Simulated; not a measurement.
Series: octahedral metal halide clusters. Gas-phase values, no solvent. Each species was relaxed from one start; no search for lower structures was made at this level. Multiplicities of some members were assumed. In the def2 sets, heavy atoms carry core potentials.

All values below come from an electronic-structure code with B3LYP-D3(BJ)/def2-SVPD // PBE-D3(BJ)/def2-SVP. B3LYP has the VWN-RPA correlation part, as in Gaussian.

| species | HOMO–LUMO gap (eV) | LUMO (eV) |
|---|---|---|
| [Mo6Br14]2- | – | – |
| [W6Br14]2- | – | – |
| [Nb6Cl12(H2O)6]2+ | 2.09 | [?] |
| [Ta6Cl12(H2O)6]2+ | 2.35 | -8.27 |

Problem. Complete the blanks.

Solution. 
- [Nb6Cl12(H2O)6]2+, LUMO (eV): -8.82
